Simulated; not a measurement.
Results of a calculation; reference values are marked as such.
Tb II, 64 electrons, occupied as [Xe] 4f9 6s1.

Level of theory: Dirac Kohn-Sham, BP86, spin-unpolarised, spherical densities, point nucleus; open shells are shared between the two j in proportion to 2j + 1 (a radial shooting solver on a logarithmic mesh with Libxc functionals).

Energy parts (eV):
| part | energy |
|---|---|
| total | -318925.30 |
| kinetic | 348852.70 |
| electron-nucleus | -784717.63 |
| Hartree | 123980.68 |
| exchange-correlation | -7041.06 |

Orbitals (lengths in bohr, moments of r in powers of bohr; <r^-3> diverges for s and p1/2; r(90%) holds 90 % of the orbital's charge):
| orbital | occ. | eigenvalue (eV) | <r^-3> | <r^2> | r(90%) | <1/r> | small-component weight |
|---|---|---|---|---|---|---|---|
| 1s1/2 | 2 | -51819.85 | - | 0.0006314 | 0.0389 | 73.13 | 5.88e-02 |
| 2s1/2 | 2 | -8590.678 | - | 0.009826 | 0.142 | 17.48 | 1.30e-02 |
| 2p1/2 | 2 | -8163.700 | - | 0.007123 | 0.125 | 17.46 | 1.31e-02 |
| 2p3/2 | 4 | -7416.774 | 10450 | 0.008353 | 0.134 | 15.35 | 1.21e-02 |
| 3s1/2 | 2 | -1910.378 | - | 0.06536 | 0.351 | 6.379 | 4.14e-03 |
| 3p1/2 | 2 | -1724.793 | - | 0.06079 | 0.343 | 6.293 | 4.08e-03 |
| 3p3/2 | 4 | -1570.612 | 2231 | 0.06780 | 0.362 | 5.760 | 3.81e-03 |
| 3d3/2 | 4 | -1251.032 | 376.1 | 0.05394 | 0.334 | 5.640 | 3.69e-03 |
| 3d5/2 | 6 | -1217.402 | 332.9 | 0.05589 | 0.339 | 5.508 | 3.61e-03 |
| 4s1/2 | 2 | -383.4819 | - | 0.3311 | 0.778 | 2.665 | 1.32e-03 |
| 4p1/2 | 2 | -310.7914 | - | 0.3479 | 0.805 | 2.557 | 1.24e-03 |
| 4p3/2 | 4 | -276.4629 | 497.4 | 0.3867 | 0.848 | 2.375 | 1.14e-03 |
| 4d3/2 | 4 | -156.8294 | 71.18 | 0.4432 | 0.929 | 2.153 | 9.70e-04 |
| 4d5/2 | 6 | -150.6315 | 62.06 | 0.4587 | 0.945 | 2.108 | 9.43e-04 |
| 5s1/2 | 2 | -53.9581 | - | 1.984 | 1.92 | 1.004 | 2.70e-04 |
| 5p1/2 | 2 | -34.4545 | - | 2.559 | 2.21 | 0.8790 | 2.11e-04 |
| 5p3/2 | 4 | -30.0684 | 62.29 | 2.928 | 2.36 | 0.8137 | 1.85e-04 |
| 4f5/2 | 3.85714 | -9.9585 | 8.444 | 1.095 | 1.57 | 1.521 | 5.37e-04 |
| 4f7/2 | 5.14286 | -9.1725 | 8.080 | 1.155 | 1.61 | 1.496 | 5.24e-04 |
| 6s1/2 | 1 | -8.9282 | - | 15.73 | 5.43 | 0.3356 | 3.44e-05 |
| 5d3/2 | 0 | -7.2779 | 3.046 | 9.131 | 4.43 | 0.4758 | 6.29e-05 |
| 5d5/2 | 0 | -7.0233 | 2.561 | 9.657 | 4.55 | 0.4615 | 5.91e-05 |
| 6p1/2 | 0 | -5.7974 | - | 24.00 | 6.71 | 0.2697 | 2.26e-05 |
| 6p3/2 | 0 | -5.4137 | 5.632 | 26.52 | 7.05 | 0.2563 | 2.10e-05 |

The highest occupied level is 6s1/2 at -8.928 eV. For comparison, the ionisation energy in NIST's Atomic Spectra Database is 11.51 eV (semi-empirical). In exact Kohn-Sham theory the highest level is minus the ionisation energy, but local and semilocal functionals leave it too shallow, through self-interaction and a potential that decays too fast; potentials with the right tail come closer. The density falls to 0.001 e/bohr^3 at r = 4.46 bohr. Summed over all electrons, <r^2> = 55.26 bohr^2, which gives a Langevin (diamagnetic) susceptibility term of -43.8 x 10^-6 cm^3/mol.

Beside tabulated values, note that spin-unpolarised runs miss the spin-polarisation part of the exchange energy of open shells.

The calculation behind this took 0.22 s of wall time on one thread (processor not recorded).
